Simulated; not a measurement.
Q: Coulomb parameter of the 3d shell of the chromium ion Cr+ in the model configuration [Ar] 3d3.5 4s1.5, as a second difference U = [E(n + 0.25) + E(n - 0.25) - 2 E(n)] / (0.25)^2 with all orbitals relaxed. "Bare": the charge of the atom changes with n. "Screened": the 4s shell takes up the change at fixed total charge, which measures U(3d,3d) + U(4s,4s) - 2 U(3d,4s). Method: scalar-relativistic Kohn-Sham, PBE, spin-unpolarised, spherical densities, point nucleus; computed with a radial shooting solver on a logarithmic mesh with Libxc functionals. Estimate both.

A: U(bare) = 13.844 eV, U(screened by 4s) = 3.406 eV, against the Slater integral F0(3d,3d) = 20.822 eV with frozen orbitals.

Time and hardware: 5 timed runs behind this took 0.11 to 0.12 s of wall time each (median 0.11 s), on one thread (processor not recorded).
